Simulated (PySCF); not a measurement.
Isomers of CH4OSi2. Isolated molecules, 0 K electronic values unless said otherwise. One relaxed conformer stands for each flexible species; it need not be the lowest. Strings in code marks are SMILES.

The dipole moment from two functionals at the same geometries (B3LYP-D3(BJ)/def2-TZVP), both in PySCF: PBE-D3(BJ)/def2-TZVP and TPSSh-D3(BJ)/def2-TZVP. 

| species | PBE-D3(BJ)/def2-TZVP (D) |
|---|---|
| `[SiH2]=[Si]1CO1` | 1.43 |
| `O=[Si]1C[SiH2]1` | 4.28 |
| `O=C=[SiH][SiH3]` | 0.24 |
| `O1C=[SiH][SiH2]1` | 0.62 |
| `C1(=[SiH]O1)[SiH3]` | 2.33 |

Task: What does TPSSh-D3(BJ)/def2-TZVP give for each?

Result: 
- `[SiH2]=[Si]1CO1`: 1.54
- `O=[Si]1C[SiH2]1`: 4.44
- `O=C=[SiH][SiH3]`: 0.31
- `O1C=[SiH][SiH2]1`: 0.66
- `C1(=[SiH]O1)[SiH3]`: 2.50
Over these rows, drawn at random from the members with no instability flagged (it was tested for open shells, ions and some series alone), PBE minus TPSSh-D3(BJ): mean -0.11 D, from -0.17 D to -0.04 D.
